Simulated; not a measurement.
C2H6O2W⁺, that is WO2(CH3)2 with one electron fewer. Charge 1, multiplicity 2. Geometry PBE0-D4/def2-SVP; atoms count from 1.

```
atom   x (Å)   y (Å)   z (Å)
  W1   0.454   0.252   0.059
  O2   1.421   0.916  -1.143
  O3   1.270   0.577   1.489
  C4   0.659  -1.901  -0.205
  H5   1.737  -2.117  -0.174
  H6   0.204  -2.075  -1.197
  H7   0.102  -2.313   0.655
  C8  -1.297   1.547   0.123
  H9  -1.868   1.151   0.982
 H10  -1.759   1.394  -0.869
 H11  -0.922   2.569   0.279
```

In the def2 sets W takes a core potential; there is no spin–orbit coupling. No other spin state of charge 1 was run.

**Question.** Estimate the Mulliken populations from the PBE0/def2-TZVP orbitals of the program.

**Answer.** 
| atom | charge (e) | spin (α − β) | d electrons |
| --- | --- | --- | --- |
| W1 | 1.28 | -0.02 | 3.70 |
| O2 | -0.31 | 0.09 | – |
| O3 | -0.31 | 0.09 | – |
| C4 | -0.52 | 0.42 | – |
| H5 | 0.24 | -0.01 | – |
| H6 | 0.22 | 0.00 | – |
| H7 | 0.22 | 0.00 | – |
| C8 | -0.52 | 0.42 | – |
| H9 | 0.22 | 0.00 | – |
| H10 | 0.22 | 0.00 | – |
| H11 | 0.24 | -0.01 | – |
Mulliken values and Mayer orders depend strongly on the basis.

**Question.** Where does the spin sit?

**Answer.** Summed by element: W -0.02, O 0.18, C 0.85, H -0.01, of 1 unpaired in all. Largest on single atoms: C8 0.42, C4 0.42, O2 0.09.

**Question.** And the Mayer bond orders between bonded heavy atoms (over 0.3)?

**Answer.** W1–O2 2.21 (1.68 Å); W1–O3 2.21 (1.68 Å); W1–C4 0.78 (2.18 Å); W1–C8 0.78 (2.18 Å).
